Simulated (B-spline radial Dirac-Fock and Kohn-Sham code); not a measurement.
## Scattering functions of Pu⁵⁶⁺

System: Pu⁵⁶⁺ in the configuration [Kr] 4d2.

These are calculated numbers from an atomic code on a B-spline grid; the model is Dirac-Fock orbitals of the configuration average with a finite nucleus. f₀ is the Fourier transform of the spherical electron density, S the Waller-Hartree incoherent function, and s = sin θ/λ. The electron scattering factor follows from the Mott-Bethe formula f_e = 0.023934 Å⁻¹·(Z − f₀)/s².

```tsv
s (Å⁻¹)	f₀	S	f_e (Å)
0	38.000	0.000	–
0.05	37.974	0.024	536.368
0.1	37.897	0.097	134.277
0.15	37.769	0.216	59.815
0.2	37.591	0.382	33.752
0.25	37.365	0.591	21.688
0.3	37.092	0.841	15.134
0.35	36.773	1.131	11.181
0.4	36.411	1.455	8.615
0.45	36.009	1.811	6.854
0.5	35.569	2.196	5.594
0.6	34.587	3.036	3.950
0.7	33.490	3.946	2.956
0.8	32.303	4.900	2.307
0.9	31.053	5.874	1.860
1	29.765	6.851	1.537
1.1	28.464	7.818	1.296
1.2	27.171	8.765	1.111
1.4	24.680	10.579	0.846
1.6	22.399	12.274	0.669
1.8	20.382	13.843	0.544
2	18.637	15.283	0.451
2.5	15.268	18.330	0.301
3	12.787	20.734	0.216
3.5	10.738	22.748	0.163
4	9.001	24.514	0.127
5	6.558	27.450	0.084
6	5.305	29.682	0.059
```

f₀ starts at the number of electrons, 38, and has fallen to half at s ≈ 1.96 Å⁻¹. The sum of ⟨r²⟩ over the electrons is 1.399 bohr². For an ion f_e diverges as s goes to zero, because of the net charge.
